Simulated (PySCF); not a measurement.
Basis-set dependence of population analyses: `N#C/C([SiH3])=C/[SiH3]`

C₃H₇NSi₂.
Geometry (PBE0-D3(BJ)/def2-SVP, Å), atoms numbered from 1 in this order:
```xyz
13
C3H7NSi2 angstrom
N     -2.3727    2.3813    0.0616
C     -1.5639    1.5485    0.0701
C     -0.6065    0.4851    0.0805
Si    -1.3235   -1.2788    0.1232
C      0.7162    0.7743    0.0611
Si     2.1242   -0.4748    0.0510
H     -0.5211   -2.0991    1.0771
H     -1.2534   -1.8851   -1.2383
H     -2.7395   -1.1981    0.5756
H      0.9972    1.8370    0.0460
H      2.5447   -0.7838    1.4510
H      1.6865   -1.7334   -0.6221
H      3.2748    0.1213   -0.6873
```

PBE0 throughout (PySCF), one geometry, spherical d and f functions. Isolated species at its PBE0-D3(BJ)/def2-SVP geometry, gas phase. Atoms taken as equivalent share a column and are averaged. The first 7 of 9 kinds of atom are listed.

Mulliken charges (e):

```tsv
basis	functions	N1	C2	C3	Si4	C5	Si6	H7/H8/H9
STO-3G	45	-0.203	+0.053	-0.173	+0.549	-0.222	+0.540	-0.104
6-31G	76	-0.280	+0.087	-0.216	+0.575	-0.421	+0.554	-0.082
pcSseg-0	76	-0.352	+0.078	-0.342	+0.550	-0.618	+0.556	-0.021
6-31G*	106	-0.352	+0.203	-0.160	+0.365	-0.334	+0.356	-0.046
cc-pVDZ	127	-0.128	-0.007	-0.183	+0.269	-0.103	+0.239	-0.021
def2-SVP	127	-0.016	-0.080	-0.294	+0.405	-0.199	+0.370	-0.042
aug-cc-pVDZ	209	-0.241	-0.377	+0.703	-0.839	+0.180	-0.602	+0.312
6-311+G(2d,p)	220	-0.262	-0.508	+0.644	+0.234	-0.377	+0.363	-0.035
def2-TZVP	240	-0.012	-0.255	+0.068	+0.131	-0.244	+0.150	+0.006
cc-pVTZ	286	-0.091	-0.057	-0.094	+0.188	-0.215	+0.181	-0.003
IGLO-III	298	-0.288	+0.001	-0.024	+0.709	-0.379	+0.727	-0.141
pcSseg-2	328	-0.150	+0.048	-0.233	+0.527	-0.197	+0.568	-0.102
```

IAO charges (e):

```
        basis  functions      N1      C2      C3     Si4      C5     Si6  H7/H8/H9
       STO-3G         45  -0.168  +0.061  -0.285  +0.631  -0.337  +0.629    -0.109
        6-31G         76  -0.228  +0.120  -0.242  +0.450  -0.333  +0.439    -0.061
     pcSseg-0         76  -0.227  +0.125  -0.261  +0.437  -0.334  +0.424    -0.055
       6-31G*        106  -0.234  +0.130  -0.275  +0.581  -0.354  +0.570    -0.096
      cc-pVDZ        127  -0.227  +0.124  -0.272  +0.570  -0.356  +0.562    -0.093
     def2-SVP        127  -0.225  +0.124  -0.276  +0.588  -0.353  +0.579    -0.098
  aug-cc-pVDZ        209  -0.244  +0.135  -0.275  +0.573  -0.359  +0.564    -0.092
6-311+G(2d,p)        220  -0.245  +0.136  -0.284  +0.605  -0.366  +0.596    -0.100
    def2-TZVP        240  -0.243  +0.136  -0.285  +0.613  -0.369  +0.604    -0.103
      cc-pVTZ        286  -0.241  +0.134  -0.281  +0.598  -0.366  +0.589    -0.099
     IGLO-III        298  -0.245  +0.136  -0.285  +0.612  -0.369  +0.603    -0.102
     pcSseg-2        328  -0.245  +0.137  -0.284  +0.611  -0.368  +0.602    -0.102
```

Some averages cover members that differ in this geometry, most widely: H7/H8/H9, Mulliken in aug-cc-pVDZ +0.244 to +0.356 e.

Problem. Which scheme is steadiest as the basis changes?

Solution. Largest range over the bases for any column: IAO 0.20 e, Mulliken 1.55 e. IAO charges move least and Mulliken charges most, counted in e. Without the minimal STO-3G basis the ranges are IAO 0.18, Mulliken 1.55 e.

Problem. How much do the charges still move between the two largest bases, IGLO-III and pcSseg-2?

Solution. At most, over all atoms: Mulliken 0.209 e, IAO 0.001 e.

Problem. What do the same runs give for the total energy, the frontier levels and the dipole moment?

Solution. 
```tsv
basis	energy (Eh)	HOMO (eV)	LUMO (eV)	μ (D)
STO-3G	-742.9459	-5.87	1.47	3.70
6-31G	-751.6000	-8.10	-1.92	3.76
pcSseg-0	-750.6680	-8.42	-2.23	4.01
6-31G*	-751.7118	-8.09	-2.08	3.65
cc-pVDZ	-751.7585	-8.14	-2.17	3.58
def2-SVP	-751.4436	-8.24	-2.26	3.64
aug-cc-pVDZ	-751.7691	-8.26	-2.34	3.89
6-311+G(2d,p)	-751.8191	-8.30	-2.40	3.90
def2-TZVP	-751.8346	-8.30	-2.38	3.82
cc-pVTZ	-751.8331	-8.27	-2.34	3.76
IGLO-III	-751.8380	-8.30	-2.39	3.88
pcSseg-2	-751.8464	-8.31	-2.40	3.90
```

The dipole is fixed by the density alone, so its range of 0.43 D shows that the density itself changes with the basis, not only its division among atoms.

Cost: 12 timed runs behind this (inputs of 13 atoms) took 3.8 to 82 s of wall time each (median 29 s), on one thread of Arm Neoverse N1 or Arm Neoverse V2. Among them: PBE0/STO-3G NMR shielding, 3.8 s; PBE0/pcSseg-0 NMR shielding, 9.6 s; PBE0/def2-SVP NMR shielding, 17 s; PBE0/aug-cc-pVDZ NMR shielding, 40 s; PBE0/IGLO-III NMR shielding, 62 s; PBE0/pcSseg-2 NMR shielding, 82 s. Each time covers all that its run computed. The hosts were shared with other jobs, which can slow a run.
